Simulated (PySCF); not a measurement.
**NMR problem set**

- PBE0/pcSseg-1 with gauge-including orbitals
- PBE0-D3(BJ)/def2-SVP geometry
- couplings computed with B3LYP/pcJ-1 (spin–dipole term left out of most H,H and C,H couplings)
- code: PySCF 2.14.0 with density-fitted response routines
- averaged over atoms made equivalent by symmetry, fast rotation or ring inversion, no solvent model, non-relativistic, a single conformation

δ = σ(ref) − σ, references computed at the same level: TMS for $^{1}$H (σ = 31.27 ppm) and $^{13}$C (σ = 184.41 ppm). Multiplet labels drop J under 1 Hz and among equivalent protons, and merge close values. Unscaled 3J(H,H) run several per cent high. Shifts are as computed. Against solution values, carbons near 30 ppm lie about +2 ppm off and those near 130 ppm about +5 ppm. Of 1211 compounds with measured shifts, 218 miss one by over three times the rms of a fit or turn the order of signals round; such compounds aren't used in these exercises.

**Question.** C5H8N2. $^{1}$H NMR (500 MHz, computed): δ 7.52 (d, J = 2.0 Hz, 1H), 7.19 (d, J = 2.6 Hz, 1H), 6.25 (t, J = 2.3 Hz, 1H), 3.83 (q, J = 8.1 Hz, 2H), 1.42 (t, J = 8.1 Hz, 3H). $^{13}$C{$^{1}$H} NMR (computed): δ 143.7 (CH), 131.6 (CH), 109.8 (CH), 48.7 (CH2), 18.4 (CH3). Identify the compound.

**Answer.** SMILES n1(CC)cccn1. The formula gives 3 degrees of unsaturation (1 ring in the answer). 5 carbon signals for 5 carbons: no two carbons are equivalent. Carbon types of the structure: 3 × CH, 1 × CH2, 1 × CH3, which accounts for all hydrogens. δC 143.7, 131.6: aromatic CH next to a ring nitrogen. δC 109.8: aromatic CH. δC 48.7: sp3 CH2 bonded to N; the inductive effect lowers its shielding. δH 3.83: hydrogen on an sp3 CH2 bonded to N; its carbon carries N, hence the downfield position. The protons at 1.42 and 3.83 share a coupling of 8.1 Hz (vicinal).

The shifts were computed for this structure.

**Question.** C2H2N2O. $^{1}$H NMR (400 MHz, computed): δ 8.56 (s, 1H), 8.42 (s, 1H). $^{13}$C{$^{1}$H} NMR (computed): δ 169.3 (CH), 162.4 (CH). Give a structure.

**Answer.** SMILES c1ncon1. Rings plus π bonds: 3 (1 ring in the answer). 2 carbon signals for 2 carbons: no two carbons are equivalent. Carbon types of the structure: 2 × CH, which accounts for all hydrogens. δC 169.3, 162.4: aromatic CH between two ring heteroatoms. δH 8.56, 8.42: hydrogen on an aromatic CH between two ring heteroatoms; it sits in the deshielding region of the aromatic ring current.

This is the structure that produced the data.

Wall-clock times with 7 to 15 atoms in the input: PBE0/pcSseg-1 NMR shielding (2 runs), 13 to 15 s each; B3LYP/pcJ-1 indirect spin-spin coupling (2 runs), 26 to 56 s each. They ran on one thread of AMD EPYC 7R43 (where recorded). The times give a sense of scale, and aren't a controlled comparison. Some hosts were shared with other jobs, which can slow a run.
